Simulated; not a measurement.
All-electron atom: Pr V in [Xe] 4f0.75 5d0.25 (fractional occupations, a model configuration).

Method: scalar-relativistic Kohn-Sham, LDA (Slater exchange, Perdew-Wang correlation), spin-unpolarised, spherical densities, finite nucleus; Fermi nuclear charge, rms radius 4.8919 fm; computed with a radial shooting solver on a logarithmic mesh with Libxc functionals.

Energy parts (hartree):
part                       energy
total                  -9227.1475
kinetic                 9797.1098
electron-nucleus      -22286.2140
Hartree                 3469.0309
exchange-correlation    -207.0742

Orbitals (lengths in bohr, moments of r in powers of bohr; <r^-3> diverges for s and p1/2):
[
 {"orbital": "1s", "occ.": "2", "eigenvalue (hartree)": "-1536.940", "<r^-3>": "-", "<r>": "0.02411", "<r^4>": "1.650e-06", "<1/r>": "64.62"},
 {"orbital": "2s", "occ.": "2", "eigenvalue (hartree)": "-248.9757", "<r^-3>": "-", "<r>": "0.1032", "<r^4>": "0.0002706", "<1/r>": "14.91"},
 {"orbital": "2p", "occ.": "6", "eigenvalue (hartree)": "-223.1042", "<r^-3>": "8472", "<r>": "0.09059", "<r^4>": "0.0001984", "<1/r>": "14.10"},
 {"orbital": "3s", "occ.": "2", "eigenvalue (hartree)": "-55.33761", "<r^-3>": "-", "<r>": "0.2728", "<r^4>": "0.01092", "<1/r>": "5.422"},
 {"orbital": "3p", "occ.": "6", "eigenvalue (hartree)": "-47.14105", "<r^-3>": "1709", "<r>": "0.2708", "<r^4>": "0.01139", "<1/r>": "5.132"},
 {"orbital": "3d", "occ.": "10", "eigenvalue (hartree)": "-35.59310", "<r^-3>": "233.9", "<r>": "0.2477", "<r^4>": "0.009377", "<1/r>": "4.870"},
 {"orbital": "4s", "occ.": "2", "eigenvalue (hartree)": "-12.56773", "<r^-3>": "-", "<r>": "0.6196", "<r^4>": "0.2721", "<1/r>": "2.282"},
 {"orbital": "4p", "occ.": "6", "eigenvalue (hartree)": "-9.86927", "<r^-3>": "378.1", "<r>": "0.6547", "<r^4>": "0.3534", "<1/r>": "2.108"},
 {"orbital": "4d", "occ.": "10", "eigenvalue (hartree)": "-6.00079", "<r^-3>": "43.13", "<r>": "0.7153", "<r^4>": "0.5642", "<1/r>": "1.851"},
 {"orbital": "4f", "occ.": "0.75", "eigenvalue (hartree)": "-1.86663", "<r^-3>": "5.675", "<r>": "0.9168", "<r^4>": "2.376", "<1/r>": "1.379"},
 {"orbital": "5s", "occ.": "2", "eigenvalue (hartree)": "-3.02092", "<r^-3>": "-", "<r>": "1.419", "<r^4>": "7.270", "<1/r>": "0.9393"},
 {"orbital": "5p", "occ.": "6", "eigenvalue (hartree)": "-2.29088", "<r^-3>": "65.13", "<r>": "1.599", "<r^4>": "12.01", "<1/r>": "0.8228"},
 {"orbital": "5d", "occ.": "0.25", "eigenvalue (hartree)": "-1.34206", "<r^-3>": "5.308", "<r>": "2.062", "<r^4>": "35.06", "<1/r>": "0.6251"}
]

The highest occupied level is 5d at -36.519 eV. The density falls to 0.001 e/bohr^3 at r = 3.31 bohr. Summed over all electrons, <r^2> = 34.91 bohr^2, which gives a Langevin (diamagnetic) susceptibility term of -27.6 x 10^-6 cm^3/mol.

Timing: the calculation behind this took 0.14 s of wall time on one thread (processor not recorded).
